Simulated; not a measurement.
All-electron atom: Lr4+ in [Rn] 5f13. Method: scalar-relativistic Kohn-Sham, SOGGA, spin-polarised, spherical densities, point nucleus; open shells are filled with parallel spins first (spin-orbit coupling, left out, can overturn this in heavy ions); computed with a radial shooting solver on a logarithmic mesh with Libxc functionals.

Unscreened Slater integrals over Kohn-Sham orbitals (hartree). They are taken over the spin-up orbitals. Empty in this configuration: 6d.

integral      value
F0(5f,5f)   0.95502
F2(5f,5f)   0.47767
F4(5f,5f)   0.31371
F6(5f,5f)   0.23110
F0(5f,6p)   0.71919
F2(5f,6p)   0.30518
G2(5f,6p)   0.17979
G4(5f,6p)   0.13611
F0(5f,6s)   0.84115
G3(5f,6s)   0.24848
F0(5f,6d)   0.54438
F2(5f,6d)   0.17266
F4(5f,6d)  0.089352
G1(5f,6d)  0.079739
G3(5f,6d)  0.064764
G5(5f,6d)  0.050253
F0(6p,6p)   0.62479
F2(6p,6p)   0.34358
F0(6p,6s)   0.68539
G1(6p,6s)   0.41442
F0(6p,6d)   0.50626
F2(6p,6d)   0.24912
G1(6p,6d)   0.27664
G3(6p,6d)   0.17473
F0(6s,6s)   0.77898
F0(6s,6d)   0.53133
G2(6s,6d)   0.13102
F0(6d,6d)   0.44316
F2(6d,6d)   0.24061
F4(6d,6d)   0.16214

Derived for the open shells (J is the average intra-shell exchange parameter used in DFT+U). 5f: F4/F2 = 0.657, F6/F2 = 0.484, J = (286 F2 + 195 F4 + 250 F6)/6435 = 0.03971 hartree.

Timing: the run behind this took 0.42 s of wall time on one thread (processor not recorded).
